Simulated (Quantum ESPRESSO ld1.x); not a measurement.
The protactinium ion Pa65+, configuration [Ar] 3d8.

Method: scalar-relativistic Kohn-Sham, LDA (Slater exchange, VWN5 correlation), spin-polarised, spherical densities, point nucleus; open shells are filled with parallel spins first; computed with ld1.x of Quantum ESPRESSO 7.5.

Energy parts (eV):
part                      energy
total                  -630229.9
kinetic                 754573.1
electron-nucleus      -1464350.1
Hartree                  87177.5
exchange-correlation     -7630.4

Orbitals (lengths in bohr, moments of r in powers of bohr):
orbital  occ.  eigenvalue (eV)      <r>      <r^2>
1s up       1          -117409  0.01386  0.0002696
1s down     1          -117409  0.01386  0.0002696
2s up       1         -25376.6  0.05806   0.004010
2s down     1         -25365.8  0.05805   0.004008
2p up       3         -21887.0  0.05391   0.003558
2p down     3         -21877.6  0.05389   0.003556
3s up       1         -9314.54   0.1461    0.02442
3s down     1         -9301.71   0.1462    0.02444
3p up       3         -8326.64   0.1487    0.02559
3p down     3         -8314.19   0.1488    0.02562
3d up       5         -7527.76   0.1338    0.02074
3d down     3         -7512.57   0.1339    0.02078

The highest occupied level is 3d down at -7512.6 eV. The density falls to 0.001 e/bohr^3 at r = 0.51 bohr.

The run behind this took 0.65 s on one thread (processor not recorded).
